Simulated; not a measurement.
Program: an electronic-structure code. Geometries: PBE0-D4/def2-TZVP. ΔE: electronic, gas phase. CBS: MP2 limit from def2 TZ/QZ plus the TZ coupled-cluster correction, frozen cores. Functionals use def2-TZVPP. HSE06 is defined as in plane-wave codes. For Ge outer-core shells are correlated without core-valence functions, which leaves a few kJ/mol of doubt a bond. Scalar relativity is left out up to krypton. One conformer a species, not always the lowest.

`CO[SiH](F)[O][GeH3]` + `C[O][ZnH]` → `F[SiH2][O][GeH3]` + `C[O][Zn][O]C`  (redistribution)

CCSD(T)/CBS gives +104.8 kJ/mol.

**Question.** Another level gave +110.8 kJ/mol. Which?
A. ωB97M-V/def2-TZVPP
B. revPBE/def2-TZVPP
C. BLYP-D4/def2-TZVPP
D. HSE06-D4/def2-TZVPP

**Answer.** D. HSE06-D4 110.8, ωB97M-V 117.4, BLYP-D4 106.6, revPBE 94.7 kJ/mol.

Largest T1 diagnostic among the species: 0.017.

At CCSD(T), def2-SVP lies −10.6 kJ/mol from the extrapolated value and def2-TZVPP +3.7 kJ/mol. From PBE to PBE0 (25 % exact exchange), in def2-TZVPP and without D4, ΔE moves by +7.4 kJ/mol. In def2-TZVPP, CCSD(T) changes the Hartree–Fock value by −6.4 kJ/mol (the triples alone add −1.0 kJ/mol) and MP2 by −8.3 kJ/mol.

Wall times of runs on species here: PBE0-D4/def2-TZVP vibrational analysis (4 runs), 59 s to 3 min each. They ran on 2 to 4 threads of AMD EPYC 7R13 or Arm Neoverse V2 (where recorded), plus one NVIDIA H100 GPU for one of the runs. Some shared hosts and GPUs; development build.
